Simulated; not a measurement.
Isoelectronic series with 10 electrons, each ion in its NIST ground configuration. Method: scalar-relativistic Kohn-Sham, r2SCAN, spin-polarised, spherical densities, finite nucleus; meta-GGA in the generalised Kohn-Sham scheme; Fermi nuclear charge, rms radius of each element as measured or else 0.836 A^(1/3) + 0.57 fm; computed with a radial shooting solver on a logarithmic mesh with Libxc functionals. Total energies (hartree) and mean radii <r> (bohr):

| ion | configuration | E (hartree) | 2p | 2s |
|---|---|---|---|---|
| Sn40+ | [Ne] | -4715.56550 | 0.1070 | 0.1229 |
| I43+ | [Ne] | -5345.83359 | 0.1001 | 0.1148 |
| Ba46+ | [Ne] | -6019.9856 | 0.09399 | 0.1076 |
| Pr49+ | [Ne] | -6739.1557 | 0.08852 | 0.1011 |
| Sm52+ | [Ne] | -7504.5573 | 0.08360 | 0.09520 |
| Tb55+ | [Ne] | -8317.6445 | 0.07916 | 0.08985 |
| Er58+ | [Ne] | -9179.8203 | 0.07512 | 0.08496 |
| Lu61+ | [Ne] | -10092.8497 | 0.07143 | 0.08047 |
| W64+ | [Ne] | -11058.6669 | 0.06805 | 0.07631 |
| Ir67+ | [Ne] | -12079.2665 | 0.06494 | 0.07245 |
| Hg70+ | [Ne] | -13156.9628 | 0.06206 | 0.06886 |
| Bi73+ | [Ne] | -14294.3755 | 0.05939 | 0.06550 |
| Rn76+ | [Ne] | -15494.1351 | 0.05691 | 0.06234 |
| Ac79+ | [Ne] | -16760.2198 | 0.05459 | 0.05936 |
| U82+ | [Ne] | -18095.1511 | 0.05242 | 0.05655 |
| Am85+ | [Ne] | -19504.2839 | 0.05039 | 0.05388 |
| Cf88+ | [Ne] | -20992.7573 | 0.04847 | 0.05133 |

Timing: 17 timed runs behind this took 0.05 s of wall time each, on one thread (processor not recorded).
